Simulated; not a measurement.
The astatine ion At+, configuration [Hg] 6p4.

Method: scalar-relativistic Kohn-Sham, PBEsol, spin-unpolarised, spherical densities, finite nucleus; Fermi nuclear charge, rms radius 5.5391 fm; computed with a radial shooting solver on a logarithmic mesh with Libxc functionals.

Energy parts (eV):
total: -621878.85
kinetic: 709880.11
electron-nucleus: -1557198.60
Hartree: 236456.08
exchange-correlation: -11016.43

Orbitals (lengths in bohr, moments of r in powers of bohr; r(max) is where P^2 peaks; r(90%) holds 90 % of the orbital's charge):
| orbital | occ. | eigenvalue (eV) | <r> | r(max) | r(90%) |
|---|---|---|---|---|---|
| 1s | 2 | -95834.07 | 0.01529 | 0.009306 | 0.0281 |
| 2s | 2 | -17383.39 | 0.06433 | 0.05435 | 0.100 |
| 2p | 6 | -14794.63 | 0.05883 | 0.04556 | 0.0961 |
| 3s | 2 | -4248.163 | 0.1660 | 0.1533 | 0.244 |
| 3p | 6 | -3513.328 | 0.1685 | 0.1542 | 0.252 |
| 3d | 10 | -2795.959 | 0.1528 | 0.1257 | 0.237 |
| 4s | 2 | -1007.007 | 0.3634 | 0.3435 | 0.520 |
| 4p | 6 | -766.2147 | 0.3885 | 0.3637 | 0.562 |
| 4d | 10 | -497.5700 | 0.4065 | 0.3685 | 0.604 |
| 4f | 14 | -203.5981 | 0.4178 | 0.3274 | 0.657 |
| 5s | 2 | -195.3595 | 0.7886 | 0.7359 | 1.12 |
| 5p | 6 | -125.8047 | 0.8948 | 0.8194 | 1.28 |
| 5d | 10 | -48.5806 | 1.121 | 0.9650 | 1.67 |
| 6s | 2 | -27.9200 | 1.920 | 1.703 | 2.77 |
| 6p | 4 | -14.5149 | 2.469 | 2.120 | 3.62 |

The highest occupied level is 6p at -14.515 eV. The density falls to 0.001 e/bohr^3 at r = 4.31 bohr. For comparison, the ionisation energy in NIST's Atomic Spectra Database is 17.88 eV (semi-empirical). In exact Kohn-Sham theory the highest level is minus the ionisation energy, but local and semilocal functionals leave it too shallow, through self-interaction and a potential that decays too fast; potentials with the right tail come closer. The electron density at the nucleus is 3.802e+06 e/bohr^3 (large components only). Summed over all electrons, <r^2> = 63.83 bohr^2, which gives a Langevin (diamagnetic) susceptibility term of -50.6 x 10^-6 cm^3/mol.

Beside tabulated values, note that spin-unpolarised runs miss the spin-polarisation part of the exchange energy of open shells, and scalar-relativistic runs lack spin-orbit coupling.

Timing: the calculation behind this took 0.15 s of wall time on one thread (processor not recorded).
